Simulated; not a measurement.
Results of a calculation; reference values are marked as such.
Exchange energies: the exact (Fock) value of the Kohn-Sham orbitals and density-functional approximations, as 100 (|E| - |E exact|)/|E exact|, negative where the magnitude is too small. Species: Tb4+ [Xe] 4f7; Ir4+ [Xe] 4f14 5d5; Bh [Rn] 5f14 6d5 7s2. Level of theory: non-relativistic Kohn-Sham, LDA (Slater exchange, Perdew-Wang correlation), spin-polarised, spherical densities, point nucleus (a radial shooting solver on a logarithmic mesh with Libxc functionals). Every spin shell is full or empty, so the densities are truly spherical. Functionals are evaluated on that one density, not self-consistently.

functional,Tb4+,Ir4+,Bh
exact (hartree),-241.301,-322.571,-552.957
LDA,-4.20,-3.83,-3.32
B88,+0.14,+0.12,+0.05
PBEsol,-1.93,-1.78,-1.59
OPTX,+1.67,+1.91,+2.23
WC,-0.64,-0.59,-0.55
G96,+0.51,+0.51,+0.48
EV93,-0.35,-0.44,-0.58
APBE,+0.36,+0.30,+0.19
r2SCAN,-0.09,-0.14,-0.25
MS2,-0.57,-0.62,-0.68

Timing: 3 timed runs behind this took 0.26 to 0.38 s of wall time each, on one thread (processor not recorded).
